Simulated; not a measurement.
The input (input.yaml):

```yaml
crystal:
  periodic: [false, false, false]
  atoms:
    - { symbol: Ge, position_ang: [0.0, 0.0, 0.0] }
    - { symbol: Cl, position_ang: [0.0, 0.0, 2.57] }
    - { symbol: H, position_ang: [1.4616, 0.0, -0.5162] }
    - { symbol: H, position_ang: [-0.73, 1.2648, -0.5162] }
    - { symbol: H, position_ang: [-0.73, -1.2648, -0.5162] }
    - { symbol: Br, position_ang: [-2.5623, 0.0, 0.8514] }
    - { symbol: H, position_ang: [-1.4556, 0.0, 2.1355] }
basis:
  gaussian: { orbitals: def2-SVP }
hamiltonian:
  xc: pbe0
  dispersion: d4
relax:
  f_tol: 0.15
  max_steps: 25
  restrain:
    - { distance: [0, 5], at: 2.4, k: 30.0 }
    - { distance: [6, 1], at: 1.37, k: 30.0 }
    - { distance: [0, 1], at: 3.42, k: 30.0 }
    - { distance: [6, 5], at: 2.75, k: 30.0 }
output:
  orbitals: {}
```

Run as:

```bash
$ dft run input.yaml --threads 2 --pin off --max-ram 3072MiB --backend cpu --events-out ev --progress --plain --runs-dir out
```

Hardware: 2 threads of Arm Neoverse V1, with other jobs on the host.

Q: Roughly how long does this run take, and how much memory?

A: 32 s, with a peak of 0.25 GiB, for 10 ionic steps.
